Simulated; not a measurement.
Frontier orbitals of C3H4BFO2 (`COB1OC=C1F`).

Total charge 0; spin multiplicity 1. The structure was optimised at the PBE0-D4/def2-TZVP level. It is one conformer, not always the lowest. Basis def2-TZVPP.

Orbital energies of one run (eV). Highest occupied ones, from the top: -5.56, -7.97, -8.26, -8.64, -9.53, -10.14, -10.87, -11.68, -11.79, -12.22, -12.80, -13.74, -14.46, -15.70. Empty: -1.61, 0.96, 1.13, 2.03, 2.23, 2.56.

**Question.** Which functional gave them?
A. ωB97M-V
B. ωB97X-V
C. r2SCAN0
D. r2SCAN

**Answer.** D. HOMO energies: r2SCAN -5.56, r2SCAN0 -6.84, ωB97M-V -8.97, ωB97X-V -9.05 eV.

Wall-clock times of runs on this molecule (11 atoms): PBE0-D4/def2-TZVPP single point, 1.9 s; PBE0-D4/def2-TZVP vibrational analysis, 1.9 min. They ran on 4 threads (processor not recorded). The program was a development build.
